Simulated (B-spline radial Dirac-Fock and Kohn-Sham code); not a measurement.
## Dipole and non-dipole photoemission parameters of Lv 4f5/2

System: the free livermorium atom in the configuration [Rn] 5f14 6d10 7s2 7p4 (predicted ground configuration); threshold 1231.8 eV (orbital energy of the model). Calculated with a B-spline atomic structure program, using Dirac-Hartree-Slater photoionisation with a Latter tail; cross sections with all multipoles, angular parameters from the dipole term and its interference with E2.

For linearly polarised light dσ/dΩ = σ/(4π) [1 + β P₂(cos θ) + (δ + γ cos²θ) sin θ cos φ], with θ from the polarisation vector and φ the angle between the beam and the projection of the electron momentum on the plane normal to the polarisation.

```csv
hν (eV),σ (kb),β,γ,δ
1650,723,0.401,-0.088,-0.021
1780,605,0.474,-0.109,-0.019
1910,510,0.551,-0.124,-0.013
2220,350,0.709,-0.129,0.008
2260,334,0.726,-0.127,0.011
2400,285,0.780,-0.115,0.021
4000,64.2,1.053,0.203,0.101
5390,?,?,?,?
5414.7,24.3,1.100,0.526,0.150
8140,5.96,1.073,1.051,0.231
8250,5.68,1.070,1.069,0.234
9251.7,3.76,1.050,1.225,0.262
15000,0.610,0.927,1.906,0.410
```

Q: Give the values at 5390 eV.

A: σ = 24.7 kb, β = 1.100, γ = 0.521, δ = 0.149.
